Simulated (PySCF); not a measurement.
Ligands exchanged one at a time, B CH3-SiH3. Gas-phase values, no solvent. Strings in code marks are SMILES.

Quantity: redistribution energy (mixed species minus the weighted end members), in eV.

Level 1: TPSSh-D3(BJ)/def2-TZVP // PBE0-D3(BJ)/def2-TZVP (PySCF)
Level 2: B3LYP/3-21G // PBE0-D3(BJ)/def2-TZVP (PySCF)
Level 3: PBE/6-31G* // PBE0-D3(BJ)/def2-TZVP (PySCF)
Level 4: SVWN5/6-31G* // PBE0-D3(BJ)/def2-TZVP (PySCF)

| species | level 1 | level 2 | level 3 | level 4 |
|---|---|---|---|---|
| 2 of 3 CH3 replaced by SiH3: `CB([SiH3])[SiH3]` | 0.105 | 0.073 | 0.063 | 0.061 |
| 1 of 3 CH3 replaced by SiH3: `CB(C)[SiH3]` | 0.077 | 0.045 | 0.041 | 0.038 |
